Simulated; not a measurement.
A nudged elastic band was laid between two geometries of CH$_{4}$OSSi (8 atoms, charge 0, multiplicity 1).

Level of theory: RKS BHLYP-D4/def2-SVPD.

- movable images: 5
- climbing image: yes
- spring: 5.0 eV/Å²
- optimiser: quadratic models (default)
- start path: through a guess of the saddle point
- force threshold: 0.05 eV/Å
- iteration limit: 60
- end points: relaxed

First end point:

```xyz
8
Properties=species:S:1:pos:R:3
C -0.137 1.083 0.179
Si 0.325 -0.645 -0.269
O 0.006 -1.858 0.829
S -1.115 -2.135 -0.548
H 0.632 1.521 0.822
H -0.214 1.704 -0.718
H -1.091 1.099 0.706
H 1.593 -0.769 -1.001
```

Last end point:

```xyz
8
Properties=species:S:1:pos:R:3
C -0.197 1.192 0.153
Si 0.616 -0.074 -1.000
O 0.489 -1.531 0.319
S -0.924 -1.742 -0.754
H 0.565 1.854 0.580
H -0.878 1.823 -0.429
H -0.766 0.734 0.964
H 1.096 -2.256 0.167
```

**Question.** What changes between the two ends?

**Answer.** Bonds broken: Si2–H8. Bonds formed: O3–H8.

**Question.** What energy profile does the band end with?

**Answer.** The run converged. The highest image is number 3 of 0 to 6, 2.89 eV above the first end and 1.65 eV above the last; the last end lies 1.24 eV above the first. Neighbouring images differ by up to 2.0 eV, so the band resolves the path poorly. A vibrational analysis at the climbing image gives one clearly imaginary mode, 1666i cm⁻¹: a first-order saddle point. The orbitals stay closed-shell, which can raise the energy where a bond breaks towards radicals; this wasn't checked here.

```
image  path coordinate (Å)  energy (eV)  Si2–H8 (Å)  O3–H8 (Å)
    0                 0.00         0.00        1.47       2.66
    1                 0.67         0.02        1.47       2.63
    2                 1.35         0.90        1.45       2.09
    3                 2.02         2.89        1.60       1.35
    4                 2.44         1.87        1.94       1.00
    5                 2.85         1.33        2.32       0.96
    6                 3.27         1.24        2.52       0.96
```

**Question.** What is the geometry of the highest image?

**Answer.** 
```xyz
8
Properties=species:S:1:pos:R:3
C -0.157 1.190 0.141
Si 0.466 -0.371 -0.677
O 0.217 -1.838 0.495
S -1.031 -1.903 -0.704
H 0.671 1.765 0.562
H -0.678 1.823 -0.583
H -0.857 0.920 0.935
H 1.369 -1.587 -0.169
```

The band took 9 iterations and of the order of 2.1 core-minutes.

The run took 65 s on 2 threads of AMD EPYC 9B45 (Zen 5) (shared host), peak memory 0.31 GiB.
